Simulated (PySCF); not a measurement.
**Level dependence for `IC1CCCC1`, C$_{5}$H$_{9}$I**

Geometry (Å), atoms numbered from 1 in this order:
```xyz
15

I    -1.526    2.093    1.195
C    -0.713    0.871   -0.432
C    -0.877   -0.608   -0.127
C     0.277   -0.942    0.829
C     1.366    0.126    0.561
C     0.794    1.041   -0.531
H    -1.273    1.223   -1.306
H    -1.869   -0.877    0.260
H    -0.748   -1.144   -1.085
H    -0.067   -0.883    1.872
H     0.644   -1.967    0.674
H     1.566    0.706    1.474
H     2.324   -0.317    0.253
H     1.088    0.674   -1.532
H     1.129    2.084   -0.461
```

Two-component X2C with spin–orbit coupling, PySCF, PBE0-D3(BJ)/def2-SVP geometry. At PBE0/pcSseg-1 (x2c-TZVPall-2c with free s on I), spin–orbit X2C: σ(I, atom 1), ppm = 4955; σ(C2), ppm = 152.8; Vzz(I, atom 1), au = 11.054.

Q: How do these values move with PBE/pcJ-1 (dyall-v2z on I), spin–orbit X2C; B3LYP/pcJ-1 (dyall-v2z on I), spin–orbit X2C; BHandHLYP/pcJ-1 (dyall-v2z on I), spin–orbit X2C; KT2/pcJ-1 (dyall-v2z on I), spin–orbit X2C; PBE0/pcJ-1 (dyall-v2z on I), spin–orbit X2C?

A: 
```
                                           level  σ(I, atom 1), ppm  σ(C2), ppm  Vzz(I, atom 1), au  basis functions
      PBE/pcJ-1 (dyall-v2z on I), spin–orbit X2C               4778       143.3              10.961              346
    B3LYP/pcJ-1 (dyall-v2z on I), spin–orbit X2C               4855       145.5              11.186              346
BHandHLYP/pcJ-1 (dyall-v2z on I), spin–orbit X2C               5087       154.3              11.208              346
      KT2/pcJ-1 (dyall-v2z on I), spin–orbit X2C               4894       149.9              10.467              346
     PBE0/pcJ-1 (dyall-v2z on I), spin–orbit X2C               4982       150.4              11.051              346
```

σ(I, atom 1), ppm: from 4778 (PBE/pcJ-1 (dyall-v2z on I), spin–orbit X2C) to 5087 (BHandHLYP/pcJ-1 (dyall-v2z on I), spin–orbit X2C). σ(C2), ppm: from 143.3 (PBE/pcJ-1 (dyall-v2z on I), spin–orbit X2C) to 154.3 (BHandHLYP/pcJ-1 (dyall-v2z on I), spin–orbit X2C). Vzz(I, atom 1), au: from 10.467 (KT2/pcJ-1 (dyall-v2z on I), spin–orbit X2C) to 11.208 (BHandHLYP/pcJ-1 (dyall-v2z on I), spin–orbit X2C).

Time and hardware: 6 timed runs behind this (inputs of 15 atoms) took 1.9 to 3.9 min of wall time each (median 3.6 min), on one thread of various Arm Neoverse and Intel Xeon processors. Among them: PBE/pcJ-1 I:dyall-v2z NMR shielding, 1.9 min; KT2/pcJ-1 I:dyall-v2z NMR shielding, 2.1 min; B3LYP/pcJ-1 I:dyall-v2z NMR shielding, 3.6 min; PBE0/pcJ-1 I:dyall-v2z NMR shielding, 3.6 min; BHandHLYP/pcJ-1 I:dyall-v2z NMR shielding, 3.9 min. Each time covers all that its run computed. The hosts were shared with other jobs, which can slow a run.
